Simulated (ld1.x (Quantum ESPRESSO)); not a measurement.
## Cs (Z = 55): PAW pseudisation with BLYP, scalar-relativistic reference atom.

ld1.x (Quantum ESPRESSO) 7.5 input, shortened:

```
&input
   title='Cs', zed=55., rel=1, dft='BLYP', iswitch=3,
   config='[Xe] 5d0 6s0 6p1'
 /
 &inputp
   pseudotype=3, lpaw=.true., tm=.true., lloc=-1, rcloc=2.60,
   nlcc=.true., new_core_ps=.true., rcore=2.70,
   which_augfun='BESSEL', rmatch_augfun=3.15
 /
6
6S  1  0   0.00   0.00  3.50  4.30  0.0
6S  1  0   0.00   3.25  3.50  4.30  0.0
5P  2  1   6.00   0.00  2.75  3.05  0.0
6P  3  1   1.00   0.00  2.75  3.05  0.0
5D  3  2   0.00   0.00  3.35  4.65  0.0
5D  3  2   0.00   1.05  3.35  4.65  0.0
 &test
   configts(1)='5p6 5d0 6s0 6p1'
 /
```

Calculated quality:

| Quantity | Value |
| --- | --- |
| Configuration tests | test run stopped at test 5 of 6 (negative rho), 2 before it not solved; not counted: 5p6 5d0 6s1 6p0 (solver errors, printed error -1.9 eV); 5p6 5d0 6s0.5 6p0 (solver errors, printed error -490 meV) |
| Lowest eigenvalue of the overlap operator | -0.07 (p channel); it is negative, so in a basis up to 400 Ry S is not positive definite and the file is unfit for use |

The ghost test of this file was not conclusive. Its overlap operator is not positive definite in a basis up to 400 Ry (lowest eigenvalue s -0.01, p -0.07), so the file is unfit for use: the generalised eigenproblem breaks down once the basis is large enough, and its test numbers describe a broken file.

Generation and tests took about 3.5 s on one core of a shared server CPU.
